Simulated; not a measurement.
Diborane 1,2-di Me (C₂H₁₀B₂). Charge 0, multiplicity 1. Geometry B3LYP-D4/def2-SVP, basis def2-TZVP.

```xyz
14

B     1.0573    0.4831    0.0416
C     1.3889   -0.5251   -1.1313
H     1.8945    1.2440    0.4617
H     0.5391   -0.1194    1.1133
B    -0.5609    0.5829    0.8359
C    -1.7869   -0.3293    0.4276
H    -0.6621    1.4016    1.7167
H    -0.0237    1.2261   -0.2023
H     1.7264    0.0307   -2.0233
H     0.5500   -1.1709   -1.4321
H     2.2322   -1.1763   -0.8428
H    -2.6418    0.2997    0.1244
H    -2.1326   -0.9103    1.3003
H    -1.5803   -1.0369   -0.3897
```

| run | HOMO (eV) | LUMO (eV) |
| --- | --- | --- |
| A | -7.40 | -1.31 |
| B | -8.79 | -0.30 |
| C | -10.26 | 0.86 |
| D | -7.71 | -0.96 |
| E | -8.99 | -0.10 |
| F | -7.34 | -1.12 |

Question: The runs used BLYP, CAM-B3LYP, PBE, PBE0, r2SCAN, r2SCAN0. Estimate which is which.

Answer: A PBE (0 % exact exchange); B PBE0 (25 % exact exchange); C CAM-B3LYP (range-separated); D r2SCAN (0 % exact exchange); E r2SCAN0 (25 % exact exchange); F BLYP (0 % exact exchange). Exact exchange lowers occupied and raises empty levels; among semilocal functionals meta-GGAs tend to open the gap a little, and such runs are hard to tell apart. The gap grows from 6.09 eV (PBE) to 11.11 eV (CAM-B3LYP).

Run times: 6 timed runs behind this (inputs of 14 atoms) took 1.2 to 2.7 s of wall time each (median 1.4 s), on 4 threads of Arm Neoverse V2. Launch command: `dft run in.yaml --threads 4 --pin off --events-out ev --progress --plain --max-ram 3916MiB`. The hosts were shared, and the program was a development build.
